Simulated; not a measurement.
Ra, configuration [Rn] 7s1.5 6d0.5 (fractional occupations, a model configuration).

All-electron calculation, Dirac Kohn-Sham, PBEsol, spin-unpolarised, spherical densities, point nucleus; open shells are shared between the two j in proportion to 2j + 1. Program: a radial shooting solver on a logarithmic mesh with Libxc functionals.

Energy parts (Ry):
total: -50087.7604
kinetic: 60079.8908
electron-nucleus: -128200.1572
Hartree: 18903.1157
exchange-correlation: -870.6097

Orbitals (lengths in bohr, moments of r in powers of bohr):
[
 {"orbital": "1s1/2", "occ.": "2", "eigenvalue (Ry)": "-7643.040", "<r>": "0.01455", "small-component weight": "1.15e-01"},
 {"orbital": "2s1/2", "occ.": "2", "eigenvalue (Ry)": "-1403.117", "<r>": "0.06043", "small-component weight": "2.69e-02"},
 {"orbital": "2p1/2", "occ.": "2", "eigenvalue (Ry)": "-1350.802", "<r>": "0.04921", "small-component weight": "2.70e-02"},
 {"orbital": "2p3/2", "occ.": "4", "eigenvalue (Ry)": "-1124.789", "<r>": "0.05891", "small-component weight": "2.32e-02"},
 {"orbital": "3s1/2", "occ.": "2", "eigenvalue (Ry)": "-347.9321", "<r>": "0.1572", "small-component weight": "9.15e-03"},
 {"orbital": "3p1/2", "occ.": "2", "eigenvalue (Ry)": "-324.2422", "<r>": "0.1480", "small-component weight": "9.10e-03"},
 {"orbital": "3p3/2", "occ.": "4", "eigenvalue (Ry)": "-272.7965", "<r>": "0.1656", "small-component weight": "7.99e-03"},
 {"orbital": "3d3/2", "occ.": "4", "eigenvalue (Ry)": "-234.7553", "<r>": "0.1432", "small-component weight": "7.88e-03"},
 {"orbital": "3d5/2", "occ.": "6", "eigenvalue (Ry)": "-224.0897", "<r>": "0.1484", "small-component weight": "7.60e-03"},
 {"orbital": "4s1/2", "occ.": "2", "eigenvalue (Ry)": "-85.29305", "<r>": "0.3437", "small-component weight": "3.26e-03"},
 {"orbital": "4p1/2", "occ.": "2", "eigenvalue (Ry)": "-74.78673", "<r>": "0.3430", "small-component weight": "3.16e-03"},
 {"orbital": "4p3/2", "occ.": "4", "eigenvalue (Ry)": "-61.68264", "<r>": "0.3787", "small-component weight": "2.73e-03"},
 {"orbital": "4d3/2", "occ.": "4", "eigenvalue (Ry)": "-44.79650", "<r>": "0.3780", "small-component weight": "2.52e-03"},
 {"orbital": "4d5/2", "occ.": "6", "eigenvalue (Ry)": "-42.36353", "<r>": "0.3890", "small-component weight": "2.41e-03"},
 {"orbital": "4f5/2", "occ.": "6", "eigenvalue (Ry)": "-20.25262", "<r>": "0.3851", "small-component weight": "2.07e-03"},
 {"orbital": "4f7/2", "occ.": "8", "eigenvalue (Ry)": "-19.64770", "<r>": "0.3907", "small-component weight": "2.03e-03"},
 {"orbital": "5s1/2", "occ.": "2", "eigenvalue (Ry)": "-17.71630", "<r>": "0.7321", "small-component weight": "9.86e-04"},
 {"orbital": "5p1/2", "occ.": "2", "eigenvalue (Ry)": "-13.81079", "<r>": "0.7680", "small-component weight": "8.95e-04"},
 {"orbital": "5p3/2", "occ.": "4", "eigenvalue (Ry)": "-10.92946", "<r>": "0.8496", "small-component weight": "7.53e-04"},
 {"orbital": "5d3/2", "occ.": "4", "eigenvalue (Ry)": "-5.27839", "<r>": "0.9794", "small-component weight": "5.67e-04"},
 {"orbital": "5d5/2", "occ.": "6", "eigenvalue (Ry)": "-4.86992", "<r>": "1.011", "small-component weight": "5.36e-04"},
 {"orbital": "6s1/2", "occ.": "2", "eigenvalue (Ry)": "-2.53848", "<r>": "1.678", "small-component weight": "2.17e-04"},
 {"orbital": "6p1/2", "occ.": "2", "eigenvalue (Ry)": "-1.50830", "<r>": "1.918", "small-component weight": "1.65e-04"},
 {"orbital": "6p3/2", "occ.": "4", "eigenvalue (Ry)": "-1.09440", "<r>": "2.181", "small-component weight": "1.28e-04"},
 {"orbital": "6d3/2", "occ.": "0.2", "eigenvalue (Ry)": "-0.09948", "<r>": "4.215", "small-component weight": "3.41e-05"},
 {"orbital": "6d5/2", "occ.": "0.3", "eigenvalue (Ry)": "-0.08291", "<r>": "4.508", "small-component weight": "2.95e-05"},
 {"orbital": "7s1/2", "occ.": "1.5", "eigenvalue (Ry)": "-0.23619", "<r>": "4.764", "small-component weight": "2.52e-05"},
 {"orbital": "7p1/2", "occ.": "0", "eigenvalue (Ry)": "-0.09145", "<r>": "6.352", "small-component weight": "1.33e-05"},
 {"orbital": "7p3/2", "occ.": "0", "eigenvalue (Ry)": "-0.06442", "<r>": "7.259", "small-component weight": "1.04e-05"}
]

The highest occupied level is 6d5/2 at -1.128 eV. The configuration is held as typed, so some empty levels lie below it. The density falls to 0.001 e/bohr^3 at r = 5.43 bohr.

Cost: the run behind this took 0.23 s of wall time on one thread (processor not recorded).
